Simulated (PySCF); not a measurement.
PySCF was given this input:
```python
from pyscf import gto, scf, dft

mol = gto.M(
    atom='''
C    -2.02710707   -1.59725888    0.34700618
C    -1.02880172   -0.45301862    0.56166129
C    -1.64092248    0.88290346    0.19633512
C     0.22064222   -0.69947597   -0.28703456
C     1.24750457    0.39780181   -0.01819008
C     2.62679557    0.06941484   -0.56263552
O     0.86172848    1.64434124   -0.09320444
H    -1.58715923   -2.54675061    0.64155769
H    -2.91896676   -1.42676290    0.94471751
H    -2.31757531   -1.65885591   -0.69948011
H    -0.64502832   -0.43199353    1.93203747
H    -2.13147259    0.85266467   -0.77403501
H    -2.32410619    1.25905767    0.95208232
H    -0.78146328    1.59319678    0.11443064
H    -0.05850937   -0.70929999   -1.35207859
H     0.67275280   -1.66213613   -0.04469136
H     3.30615374    0.87232885   -0.28969154
H     2.62016321   -0.02585255   -1.65484270
H     2.97127975   -0.86767403   -0.13098446
''',
    basis='sto-3g',
    spin=2,
    verbose=4,
)

mf = dft.UKS(mol)
mf.xc = 'pbe0'
mf.kernel()
mf.analyze()
```

**Question.** Estimate the HOMO energy that PBE0/STO-3G run with PySCF returns for this input.

**Answer.** -1.75 eV

**Question.** What number of basis functions does PBE0/STO-3G give?

**Answer.** 47

**Question.** Give the <S^2> at the level PBE0/STO-3G.

**Answer.** 2.002

**Question.** What is the computed total energy (PBE0/STO-3G)?

**Answer.** -306.748586 Ha

**Question.** Give the nuclear repulsion energy at the level PBE0/STO-3G.

**Answer.** 313.8496 Eh

**Question.** What dipole moment does PBE0/STO-3G give?

**Answer.** 0.97 D

The molecule is 4-methyl-2-pentanone (MIBK) as a triplet, not in its singlet ground state, and the C–H bond at its CH group is stretched to 1.3 times its length. These values belong to the triplet state on which the SCF converged, which isn't shown to be the lowest triplet.
